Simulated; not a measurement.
All-electron atom: U2+ in [Rn] 5f3.5 6d0.5 (fractional occupations, a model configuration).

Calculated with a radial shooting solver on a logarithmic mesh with Libxc functionals: Dirac Kohn-Sham, PBE, spin-unpolarised, spherical densities, point nucleus; open shells are shared between the two j in proportion to 2j + 1.

Energy parts (hartree):
| part | energy |
|---|---|
| total | -28082.2111 |
| kinetic | 34466.5841 |
| electron-nucleus | -72507.0420 |
| Hartree | 10436.7278 |
| exchange-correlation | -478.4809 |

Orbitals (lengths in bohr, moments of r in powers of bohr; <r^-3> diverges for s and p1/2):
orbital  occ.  eigenvalue (hartree)      <r>       <r^4>  <r^-3>
1s1/2       2             -4257.275  0.01364   1.953e-07       -
2s1/2       2             -795.3652  0.05649  0.00002653       -
2p1/2       2             -766.7330  0.04576  0.00001520       -
2p3/2       4             -625.9873  0.05599  0.00002872   35330
3s1/2       2             -201.0487   0.1471   0.0009441       -
3p1/2       2             -188.0849   0.1382   0.0008018       -
3p3/2       4             -155.6536   0.1566    0.001275    8762
3d3/2       4             -135.2211   0.1351   0.0008072    1559
3d5/2       6             -128.6457   0.1405   0.0009217    1200
4s1/2       2             -51.51682   0.3199     0.01918       -
4p1/2       2             -45.68512   0.3183     0.01957       -
4p3/2       4             -37.23110   0.3548     0.02984    2310
4d3/2       4             -27.97187   0.3517     0.03137   385.4
4d5/2       6             -26.41815   0.3626     0.03525   288.7
4f5/2       6             -14.25260   0.3521     0.03778   71.14
4f7/2       8             -13.84792   0.3575     0.03999   66.58
5s1/2       2             -11.74349   0.6678      0.3488       -
5p1/2       2              -9.48534   0.6952      0.4209       -
5p3/2       4              -7.48956   0.7745      0.6487   543.1
5d3/2       4              -4.19607   0.8694       1.119   74.53
5d5/2       6              -3.90102   0.8978       1.275   55.02
5f5/2     1.5              -0.55572    1.477       16.57   5.579
5f7/2       2              -0.52594    1.524       19.19   5.044
6s1/2       2              -2.17641    1.481       8.612       -
6p1/2       2              -1.53165    1.658       14.10       -
6p3/2       4              -1.21087    1.891       24.02   83.71
6d3/2     0.2              -0.51306    2.753       122.8   6.070
6d5/2     0.3              -0.48953    2.864       143.1   4.359

The highest occupied level is 6d5/2 at -13.321 eV. The density falls to 0.001 e/bohr^3 at r = 3.97 bohr.

Run time: the calculation behind this took 0.33 s on one thread (processor not recorded).
